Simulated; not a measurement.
Ac16+, 73 electrons, occupied as [Xe] 4f14 5d5 (the NIST ground configuration).

Method: Dirac Kohn-Sham, relativistic LDA (MacDonald-Vosko exchange, VWN5 correlation), spin-unpolarised, spherical densities, finite nucleus; open shells fill j = l - 1/2 first; Fermi nuclear charge, rms radius 5.6697 fm; computed with a radial shooting solver on a logarithmic mesh with Libxc functionals.

Energy parts (hartree):
| part | energy |
|---|---|
| total | -25619.0321 |
| kinetic | 30688.4577 |
| electron-nucleus | -64762.0826 |
| Hartree | 8820.0366 |
| exchange-correlation | -365.4437 |

Orbitals (lengths in bohr, moments of r in powers of bohr; r(max) is where P^2 peaks):
1s1/2: occ. 2; eigenvalue (hartree) -3904.399; r(max) 0.008669; <r^4> 2.380e-07
2s1/2: occ. 2; eigenvalue (hartree) -729.9572; r(max) 0.05130; <r^4> 0.00003278
2p1/2: occ. 2; eigenvalue (hartree) -704.4465; r(max) 0.03690; <r^4> 0.00001889
2p3/2: occ. 4; eigenvalue (hartree) -586.8309; r(max) 0.04541; <r^4> 0.00003370
3s1/2: occ. 2; eigenvalue (hartree) -190.3625; r(max) 0.1444; <r^4> 0.001166
3p1/2: occ. 2; eigenvalue (hartree) -178.6083; r(max) 0.1338; <r^4> 0.0009920
3p3/2: occ. 4; eigenvalue (hartree) -151.6996; r(max) 0.1508; <r^4> 0.001514
3d3/2: occ. 4; eigenvalue (hartree) -132.6036; r(max) 0.1161; <r^4> 0.0009639
3d5/2: occ. 6; eigenvalue (hartree) -127.0111; r(max) 0.1207; <r^4> 0.001090
4s1/2: occ. 2; eigenvalue (hartree) -55.37166; r(max) 0.3218; <r^4> 0.02399
4p1/2: occ. 2; eigenvalue (hartree) -50.09286; r(max) 0.3178; <r^4> 0.02455
4p3/2: occ. 4; eigenvalue (hartree) -43.15528; r(max) 0.3511; <r^4> 0.03619
4d3/2: occ. 4; eigenvalue (hartree) -34.59471; r(max) 0.3391; <r^4> 0.03849
4d5/2: occ. 6; eigenvalue (hartree) -33.29553; r(max) 0.3488; <r^4> 0.04291
4f5/2: occ. 6; eigenvalue (hartree) -22.01593; r(max) 0.2984; <r^4> 0.04742
4f7/2: occ. 8; eigenvalue (hartree) -21.68414; r(max) 0.3027; <r^4> 0.04996
5s1/2: occ. 2; eigenvalue (hartree) -19.87337; r(max) 0.6685; <r^4> 0.4080
5p1/2: occ. 2; eigenvalue (hartree) -17.80870; r(max) 0.6876; <r^4> 0.4788
5p3/2: occ. 4; eigenvalue (hartree) -16.08073; r(max) 0.7533; <r^4> 0.6725
5d3/2: occ. 4; eigenvalue (hartree) -12.91949; r(max) 0.8068; <r^4> 0.9712
5d5/2: occ. 1; eigenvalue (hartree) -12.63014; r(max) 0.8266; <r^4> 1.058

The highest occupied level is 5d5/2 at -343.68 eV. The density falls to 0.001 e/bohr^3 at r = 1.95 bohr.

Run time: the run behind this took 0.14 s of wall time on one thread (processor not recorded).
